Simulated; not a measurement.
Values are calculated unless marked as measured or tabulated.
Mg III, configuration [Ne].

Level of theory: scalar-relativistic Kohn-Sham, PBE, spin-unpolarised, spherical densities, point nucleus (a radial shooting solver on a logarithmic mesh with Libxc functionals).

Energy parts (eV):
| part | energy |
|---|---|
| total | -5426.907 |
| kinetic | 5433.888 |
| electron-nucleus | -12818.732 |
| Hartree | 2392.042 |
| exchange-correlation | -434.104 |

Orbitals (lengths in bohr, moments of r in powers of bohr):
| orbital | occ. | eigenvalue (eV) | <1/r> |
|---|---|---|---|
| 1s | 2 | -1280.211 | 11.63 |
| 2s | 2 | -99.9683 | 2.105 |
| 2p | 6 | -66.7053 | 1.965 |

The highest occupied level is 2p at -66.705 eV. Summed over all electrons, <r^2> = 4.797 bohr^2, which gives a Langevin (diamagnetic) susceptibility term of -3.8 x 10^-6 cm^3/mol. For comparison, the ionisation energy in NIST's Atomic Spectra Database is 80.144 eV (measured). In exact Kohn-Sham theory the highest level is minus the ionisation energy, but local and semilocal functionals leave it too shallow, through self-interaction and a potential that decays too fast; potentials with the right tail come closer.

The calculation behind this took 0.06 s on one thread (processor not recorded).
